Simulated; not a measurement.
Results of a calculation; reference values are marked as such.
Fe2+, configuration [Ar] 3d6 (the NIST ground configuration). Code: a radial shooting solver on a logarithmic mesh with Libxc functionals. Model: scalar-relativistic Kohn-Sham, B86b exchange with PBE correlation, spin-unpolarised, spherical densities, point nucleus.

Normalised radial functions P(r) = r R(r), r in bohr:

```
   r/bohr * 1s, o 2s, + 3s (the largest magnitude, 3.69, reaches the edge; | marks zero, & curves that meet)
 0.003799                             |+o    *
 0.004987                             |+ o     *
 0.006493                             |+ o       *
 0.008523                             | + o        *
  0.01119                             | +  o          *
  0.01468                             | +   o             *
  0.01927                             |  +   o               *
   0.0253                             |  +   o                 *
  0.03321                             |  +   o                   *
  0.04359                             | +   o                    *
  0.05675                             | + o                    *
   0.0745                             +o                   *
  0.09778                         o + |              *
   0.1283                    o    +   |        *
   0.1685                o       +    |   *
   0.2211              o          +   | *
   0.2903                o          + *
    0.381                    o        * +
   0.4961                        o    *      +
   0.6512                           o *        +
   0.8547                             &       +
    1.122                             &     +
    1.473                             &  +
    1.933                             &+
    2.537                             &
     3.33                             &
    4.336                             &
    5.692                             &
    7.471                             &
    9.806                             &
```

1s: eigenvalue -7019.2 eV, 0 radial nodes, <r> = 0.0584 bohr, 90 % of the charge inside 0.104 bohr. 2s: eigenvalue -838.13 eV, 1 radial node at r = 0.0788 bohr, <r> = 0.267 bohr, 90 % of the charge inside 0.414 bohr. 3s: eigenvalue -112.52 eV, 2 radial nodes at r = 0.0762, 0.327 bohr, <r> = 0.811 bohr, 90 % of the charge inside 1.22 bohr.

Timing: the run behind this took 0.12 s on one thread (processor not recorded).
